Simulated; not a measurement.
The same ligand exchange along the group C, Si, Ge.

Gas-phase electronic energies from the program, PBE0-D4/def2-TZVP geometries. CCSD(T)/CBS is the MP2 limit (def2-TZVPP, def2-QZVPP) plus CCSD(T) − MP2 in def2-TZVPP, frozen cores. This one scheme is used for every species. Functionals use def2-TZVPP. def2 core potentials past Kr. For Ge, I outer-core shells are correlated without core-valence functions, which leaves a few kJ/mol of doubt a bond. Scalar relativity is left out up to krypton.

| reaction | B97M-V (kJ/mol) | ωB97M-V (kJ/mol) | CCSD(T)/CBS(def2) (kJ/mol) |
| --- | --- | --- | --- |
| `CB(Cl)Cl` + HI → `ClB(Cl)I` + CH₄ | -39 | -38 | -46 |
| `[SiH3]B(Cl)Cl` + HI → `ClB(Cl)I` + SiH₄ | -64 | -67 | -69 |
| `Cl[B](Cl)[GeH3]` + HI → `ClB(Cl)I` + GeH₄ | -62 | -57 | -58 |

Largest T1 diagnostic: 0.013, for `[SiH3]B(Cl)Cl`.

Wall times of runs on species here: PBE0-D4/def2-TZVP vibrational analysis (8 runs), 1.7 s to 3.8 min each. They ran on 2 to 4 threads of Arm Neoverse V1 (where recorded). Some shared hosts; development build.
